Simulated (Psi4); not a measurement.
Input for Psi4:
```
memory 2 GB

molecule mol {
-1 1
C    -0.010306    0.120392    0.842392
C     0.007773    0.030426   -0.681039
H    -0.900603   -0.502183    1.184667
H     0.877217   -0.494407    1.205306
H     0.017890   -0.994146   -1.166430
H    -0.873090    0.539050   -1.106087
H     0.893784    0.546778   -1.085575
}

set {
  basis pcseg-1
  reference rks
}

energy('b3lyp')
print_variables()
```

Problem. Give the number of basis functions at the level B3LYP/pcseg-1 (Psi4).

Solution. 53

Problem. Estimate the nuclear repulsion energy that B3LYP/pcseg-1 returns for this input.

Solution. 36.2577 Eh

Problem. What total energy does B3LYP/pcseg-1 give?

Solution. -79.1174 Eh

A gas-phase anion may not be bound at this level; its values then depend on the basis.
